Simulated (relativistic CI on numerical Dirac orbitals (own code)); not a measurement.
## Electric-dipole transitions in Ac LVIII

Computed by Dirac-Coulomb-Breit CI, separate exchange-only KLI orbitals for each configuration, model QED, unscaled Slater integrals (own radial code, finite nucleus).

Configuration list (outside the closed core [Ar] 3d10): 4s²4p², 4s4p³, 4s²4p4d, 4p⁴, 4s²4d², 4s²4p4f, 4s4p²4d, 4s²4f², 4s4p²4f, 4p²4d², 4s²4d4f, 4p³4d, 4s4p4d², 4p²4f², 4p³4f, 4s4p4d4f, 4s4p4f², 4p²4d4f, 4s²4d5s, 4s²4p5s, 4s²4f5s, 4s²4p5p, 4p³5s, 4s4p4d5s, 4s²4p5d, 4s4p²5s, 4s4p4f5s, 4p²4d5s, 4s²4p5f, 4s4p²5p, 4s²4p5g, 4p²4f5s, 4s4p²5d, 4s²5s², 4s4p²5f, 4s²4p6s. Levels of other configurations are missing.

```tsv
λ vac (Å)	Lower	Upper	A (s⁻¹)	E lower (eV)	E upper (eV)
24.977	4s²4p4d ³F°2 [6]	4s²4d² ³F2 [72]	4.38e+12	461.26	957.67
25.429	4s4p²4d ³D2 [13]	4s4p4d² ³D°2 [104]	7.28e+12	606.09	1093.67
25.435	4s²4p² ³P0 [1]	4s²4p4d ³D°1 [7]	6.69e+12	0.00	487.45
25.457	4s4p³ ³D°1 [5]	4s4p²4d ³F2 [52]	3.91e+12	411.28	898.31
25.517	4s²4p² ³P1 [2]	4s²4p4d ³P°1 [25]	4.39e+12	253.98	739.86
25.644	4s²4p² ³P1 [2]	4s²4p4d ³D°2 [22]	2.42e+12	253.98	737.46
25.664	4s4p³ ³P°2 [4]	4s4p²4d ³D2 [44]	5.07e+12	391.64	874.75
25.716	4s4p³ ³D°1 [5]	4s4p²4d ³D1 [48]	5.87e+12	411.28	893.42
25.783	4s4p³ ³P°2 [4]	4s4p²4d ³D3 [42]	3.94e+12	391.64	872.51
25.837	4s²4p² ¹D2 [3]	4s²4p4d ³F°3 [23]	4.13e+12	259.62	739.49
25.840	4s4p³ ³D°3 [15]	4s4p²4d ³F4 [115]	3.27e+12	652.14	1131.95
25.947	4s²4p² ¹D2 [3]	4s²4p4d ³D°2 [22]	3.52e+12	259.62	737.46
26.108	4s²4p4d ³F°3 [10]	4s²4d² ¹G4 [75]	3.39e+12	529.24	1004.14
26.368	4s²4p4d ³D°1 [7]	4s²4d² ³F2 [72]	5.66e+12	487.45	957.67
29.775	4s²4p4d ³F°2 [6]	4s4p²4d ³G3 [46]	3.00e+12	461.26	877.66
30.047	4s²4p² ¹D2 [3]	4s4p³ ¹D°2 [19]	3.00e+12	259.62	672.25
30.177	4s²4p4d ³D°1 [7]	4s4p²4d ³F2 [52]	3.22e+12	487.45	898.31
30.669	4s²4p4d ³P°2 [9]	4s4p²4d ³D3 [63]	2.46e+12	528.10	932.37
30.787	4s²4p² ³P2 [8]	4s4p³ ³P°2 [58]	2.71e+12	517.94	920.65
43.863	4s²4p² ³P2 [8]	4s²4p4d ³D°3 [32]	1.54e+12	517.94	800.60
```

Terms are leading LS components. Brackets give the number of a level in order of energy, since labels repeat. The list gives strong lines, with weight on those to low levels, without lines whose two gauges differ by over a factor of 2.5, among the lowest 400 of 1751 levels, so that lines to higher ones, which can be the strongest, are missing. Levels whose partners in the same complex of configurations lie outside the list can be far off, and so can their lines. Rates are taken at the computed energies, electric ones in the length gauge.

At this charge energies of transitions that change n are usually good to better than 1 %, and those within a shell (Δn = 0) to a few per cent.

Problem. From the table, what is the radiative lifetime of 4s²4d² ³F2?

Solution. The listed rates from this level add up to about 1.00e+13 s⁻¹, 99 % of its decay; with all channels τ = 9.89e-14 s.

LS names give the leading component of a level, which can be under half, so a name can repeat, a term be missing and a line seem to break the LS rules.

Run time: the calculation behind this took 3 s of wall time on one thread (processor not recorded).
